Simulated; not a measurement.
Reactions of `[CH3][InH][CH2]O`.

Calculated with an electronic-structure code (gas phase, PBE0-D4/def2-TZVP geometries, no zero-point term in ΔE). CBS: MP2 limit from def2 TZ/QZ plus the TZ coupled-cluster correction, frozen cores. This one scheme is used for every species. DFT in def2-TZVPP. Elements past krypton have def2 core potentials. For In, Te outer-core shells are correlated without core-valence functions, which leaves a few kJ/mol of doubt a bond. Scalar relativity is left out up to krypton. One conformer a species, not always the lowest.

| reaction | B2PLYP (kcal/mol) | PBE-D4 (kcal/mol) | CCSD(T)/CBS(def2) (kcal/mol) |
| --- | --- | --- | --- |
| `[CH3][InH][CH2]O` + `C=CF` → `[CH3][InH]/[CH]=C\F` + CH₃OH | -10.1 | -8.5 | -10.3 |
| `[CH3][InH][CH2]O` + H₂Te → `OC[TeH]` + `[CH3][InH2]` | -1.6 | -2.4 | -1.5 |
| `[CH3][InH][CH2]O` + `[SiH3][O][ZnH]` → `[CH3][InH][O][SiH3]` + `O[CH2][ZnH]` | 2.6 | 1.1 | 2.4 |
| `[CH3][InH][CH2]O` + `N=CS` → `N=CSCO` + `[CH3][InH2]` | -3.1 | -4.3 | -2.8 |
| `[CH3][InH][CH2]O` + `C#C[SiH2]S` → `[CH3][InH][SH]` + `C#C[SiH2]CO` | -18.9 | -18.4 | -18.8 |
| `[CH3][InH][CH2]O` + `C=C=CO` → `C=C=C[O][InH][CH3]` + CH₃OH | -24.8 | -23.4 | -27.0 |

Largest T1 diagnostic: 0.016, for `[SiH3][O][ZnH]`.

Wall times of runs on species here: PBE0-D4/def2-TZVP vibrational analysis (15 runs), 1.5 s to 3.4 min each. They ran on 2 to 4 threads of various AMD EPYC and Arm Neoverse processors (where recorded), plus one NVIDIA H100 GPU for 2 of the runs. Some shared hosts and GPUs; development build.
